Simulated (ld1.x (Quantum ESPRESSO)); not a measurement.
# Cutoff test, copper, TM

ld1.x (Quantum ESPRESSO) 7.5 input, shortened:

```
&input
   title='Cu', zed=29., rel=1, dft='PZ', iswitch=3,
   config='[Ar] 3d9 4s0 4p0'
 /
 &inputp
   pseudotype=2, tm=.true., lloc=-2, rcloc=0.50,
   nlcc=.true., new_core_ps=.true., rcore=0.45
 /
3
4S  1  0   0.00   0.00  1.85  1.85  0.0
3P  2  1   6.00   0.00  0.65  0.65  0.0
3D  3  2   9.00   0.00  0.85  0.85  0.0
 &test
   configts(1)='3p6 3d9 4s0 4p0'
 /
```

The pseudo-atom Hamiltonian at the reference potential is diagonalised in spherical Bessel functions j_l(qr) that vanish at 20 bohr, with q² up to the cutoff. All-electron valence levels (Ry): 4s -1.6574, 3p -7.1713, 4p -1.1310, 3d -2.2036.

Problem. How do the lowest levels (Ry) of each channel move with the cutoff, and are there ghosts?

Solution.

| cutoff (Ry) | s #1 | s #2 | s #3 | p #1 | p #2 | p #3 | d #1 | f #1 | f #2 | Σ f·Δε (mRy) |
| --- | --- | --- | --- | --- | --- | --- | --- | --- | --- | --- |
| 8 | -2.3453 | -1.6297 | -0.5639 | -2.8562 | -0.7119 | -0.3328 | -0.6641 | -0.2648 | -0.1493 | 39745.4 |
| 15 | -8.9213 | -1.6503 | -0.5814 | -4.4172 | -0.8814 | -0.3799 | -0.7189 | -0.2650 | -0.1495 | 29886.1 |
| 25 | -17.5363 | -1.6556 | -0.5815 | -5.8165 | -1.0063 | -0.4120 | -0.7861 | -0.2650 | -0.1495 | 20885.4 |
| 35 | -22.9166 | -1.6572 | -0.5816 | -6.6006 | -1.0752 | -0.4292 | -0.8570 | -0.2650 | -0.1495 | 15542.9 |
| 50 | -27.2417 | -1.6573 | -0.5820 | -7.0257 | -1.1162 | -0.4393 | -0.9855 | -0.2650 | -0.1495 | 11836.1 |
| 70 | -29.5282 | -1.6574 | -0.5825 | -7.1461 | -1.1308 | -0.4430 | -1.1710 | -0.2650 | -0.1495 | 9443.4 |
| 100 | -30.7452 | -1.6574 | -0.5828 | -7.1549 | -1.1328 | -0.4435 | -1.4942 | -0.2650 | -0.1496 | 6482.4 |
| 140 | -31.0904 | -1.6574 | -0.5830 | -7.1632 | -1.1330 | -0.4436 | -1.9083 | -0.2650 | -0.1496 | 2705.2 |
| 180 | -31.1233 | -1.6574 | -0.5830 | -7.1696 | -1.1332 | -0.4436 | -2.1181 | -0.2650 | -0.1496 | 778.8 |
| 260 | -31.1253 | -1.6574 | -0.5830 | -7.1709 | -1.1333 | -0.4436 | -2.2014 | -0.2650 | -0.1496 | 21.6 |
| 400 | -31.1287 | -1.6574 | -0.5830 | -7.1714 | -1.1333 | -0.4436 | -2.2034 | -0.2650 | -0.1496 | 0.0 |

Result: ghost state, extra bound levels that the all-electron valence spectrum of the same l lacks: s at -423.5 eV (a true bound ghost makes a file unfit for plane-wave use); 10 mRy is reached at 300 Ry and 1 mRy at over 300 Ry.

The calculation behind this took 3.1 s on one thread (processor not recorded).
